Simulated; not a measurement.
Results of a calculation; reference values are marked as such.
Ar IV, 15 electrons, occupied as [Ne] 3s1.5 3p3.5 (fractional occupations, a model configuration). Code: a radial shooting solver on a logarithmic mesh with Libxc functionals. Model: non-relativistic Kohn-Sham, exchange-only PBE, spin-polarised, spherical densities, point nucleus; open shells are filled with parallel spins first.

X-ray form factor f0, the Fourier transform of the density (f0(0) = 15):

| sin(theta)/lambda (1/angstrom) | f0 (electrons) |
|---|---|
| 0.05 | 14.778 |
| 0.1 | 14.155 |
| 0.15 | 13.248 |
| 0.2 | 12.203 |
| 0.25 | 11.152 |
| 0.3 | 10.189 |
| 0.4 | 8.671 |
| 0.5 | 7.635 |
| 0.6 | 6.870 |
| 0.8 | 5.585 |
| 1 | 4.409 |
| 1.25 | 3.217 |
| 1.5 | 2.409 |
| 2 | 1.608 |

Run time: the calculation behind this needed 0.08 s (wall time) on one thread (processor not recorded).
